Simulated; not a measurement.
`BB[SiH2]C` + `N[SiH3]` → `BN[SiH3]` + `B[SiH2]C`  (cleavage of the B–B bond)

Program: an electronic-structure code. Geometries: PBE0-D4/def2-TZVP. ΔE: electronic, gas phase. CCSD(T)/CBS adds triple-zeta CCSD(T) − MP2 to the extrapolated MP2 energy (def2 sets, frozen cores). This one scheme is used for every species. DFT in def2-TZVPP. One conformer a species, not always the lowest.

`BB[SiH2]C`:

Z-matrix (Å, degrees):
```
Si
B 1 2.029
C 1 1.879 2 111.8
H 1 1.495 2 105.0 3 -119.8
H 1 1.491 2 113.2 3 124.1
B 2 1.605 1 115.0 3 -130.7
H 2 1.197 1 115.2 3 49.4
H 3 1.092 1 110.6 2 -57.1
H 3 1.092 1 110.9 2 62.9
H 3 1.092 1 110.5 2 -177.4
H 6 1.201 2 122.8 1 -84.9
H 6 1.202 2 120.8 1 88.0
```

`N[SiH3]`:

```xyz
7

N     0.121    0.796    0.700
Si   -0.160   -0.432   -0.472
H     0.933    1.386    0.618
H    -0.093    0.618    1.668
H    -0.026    0.183   -1.818
H     0.764   -1.604   -0.425
H    -1.539   -0.948   -0.271
```

`BN[SiH3]`:

```xyz
9

B     0.329    1.081    1.074
N     0.223   -0.221    0.574
Si   -0.330   -0.687   -1.014
H     0.018    1.999    0.370
H     0.727    1.256    2.190
H     0.494   -0.969    1.198
H     0.733   -1.438   -1.733
H    -0.673    0.551   -1.749
H    -1.520   -1.573   -0.909
```

`B[SiH2]C`:

Cartesian coordinates in Å:
```
B 0.497 -1.629 0.738
Si -0.579 -0.242 -0.240
C 0.174 1.474 -0.324
H 1.581 -1.423 1.202
H 0.053 -2.733 0.866
H -1.929 -0.170 0.399
H -0.798 -0.764 -1.625
H 1.148 1.445 -0.819
H -0.468 2.162 -0.878
H 0.321 1.882 0.679
```

| species | CAM-B3LYP-D4 energy (Eh) |
| --- | --- |
| `BB[SiH2]C` | -382.03892 |
| `N[SiH3]` | -347.28609 |
| `BN[SiH3]` | -372.75605 |
| `B[SiH2]C` | -356.61728 |

(1) Work out ΔE.

Largest T1 diagnostic among the species: 0.013.

Answers

(1) ΔE = (-372.75605) + (-356.61728) − (-382.03892) − (-347.28609) = -0.04832 Eh = -126.9 kJ/mol. CCSD(T)/CBS gives -126.7 kJ/mol.

Leaving LDA and LC-ωPBE aside and taking each functional with its dispersion term where it has one, the values, not all of them listed here, spread over 22.9 kJ/mol, from BHLYP-D4 to B97M-V. From r2SCAN to r2SCAN0 (25 % exact exchange), in def2-TZVPP and without D4, ΔE moves by −5.8 kJ/mol. In def2-TZVPP, CCSD(T) changes the Hartree–Fock value by +7.2 kJ/mol (the triples alone add +0.2 kJ/mol) and MP2 changes it by +3.0 kJ/mol.

Wall times of runs on species here (7 to 12 atoms): PBE0-D4/def2-TZVPP single point (4 runs), 0.6 to 4.3 s each; LC-wPBE/def2-TZVPP single point (4 runs), 0.7 to 4.1 s each; CAM-B3LYP-D4/def2-TZVPP single point (4 runs), 0.8 to 5.5 s each; B97M-V/def2-TZVPP single point (4 runs), 2 to 15 s each; PBE0-D4/def2-TZVP relaxation (4 runs), 4 s to 1.8 min each; PBE0-D4/def2-TZVP vibrational analysis (4 runs), 15 s to 3.5 min each. They ran on 2 to 4 threads of Arm Neoverse V1 or Arm Neoverse V2. The hosts were shared, so the times are rough. The program was a development build.
